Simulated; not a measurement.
Program: an electronic-structure code. Geometries: PBE0-D4/def2-TZVP. ΔE: electronic, gas phase. CCSD(T)/CBS is the MP2 limit (def2-TZVPP, def2-QZVPP) plus CCSD(T) − MP2 in def2-TZVPP, frozen cores. DFT in def2-TZVPP. One conformer a species, not always the lowest.

Consider the ligand exchange at a B–O bond: `BOB[SiH2][AlH2]` + `[CH3][AlH][OH]` → `B[O][AlH][CH3]` + `OB[SiH2][AlH2]`.

| species | BHLYP-D4 energy (Eh) |
| --- | --- |
| `BOB[SiH2][AlH2]` | -661.10155 |
| `[CH3][AlH][OH]` | -358.82724 |
| `B[O][AlH][CH3]` | -384.30888 |
| `OB[SiH2][AlH2]` | -635.63123 |

(1) Work out ΔE.

Largest T1 diagnostic among the species: 0.017.

Answers

(1) ΔE = (-384.30888) + (-635.63123) − (-661.10155) − (-358.82724) = -0.01132 Eh = -29.7 kJ/mol. CCSD(T)/CBS gives -28.3 kJ/mol.

At CCSD(T), def2-SVP lies −10.8 kJ/mol from the extrapolated value and def2-TZVPP −3.3 kJ/mol. From BLYP to BHLYP (50 % exact exchange), in def2-TZVPP and without D4, ΔE moves by −7.4 kJ/mol.

Wall times of runs on species here: PBE0-D4/def2-TZVP vibrational analysis (4 runs), 63 s to 2.3 min each. They ran on 2 to 4 threads of AMD EPYC 9B45 or Arm Neoverse V1 (where recorded). Some shared hosts; development build.
